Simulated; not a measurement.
Question: Calculated with a radial shooting solver on a logarithmic mesh with Libxc functionals: scalar-relativistic Kohn-Sham, PBE, spin-unpolarised, spherical densities, finite nucleus; Fermi nuclear charge, rms radius of each element as measured or else 0.836 A^(1/3) + 0.57 fm. Response by self-consistent Sternheimer equations with the Hartree and adiabatic LDA kernel, the relativistic mass of each level held fixed and spin-orbit coupling left out. For heavy and open-shell atoms this level of theory can miss by tens of per cent. Estimate the static dipole polarisabilities of Ra ([Rn] 7s2) and Ra2+ ([Rn]) and the C6 coefficients of the three pairs.

Answer: alpha = 231.7 and 13.81 bohr^3; C6 = 4497 (Ra-Ra), 527.3 (Ra-Ra2+), 123.6 (Ra2+-Ra2+) hartree bohr^6.

Of two timed runs behind this, the shorter needed 1.2 s of wall time and the longer 4.7 s, on one thread (processor not recorded).
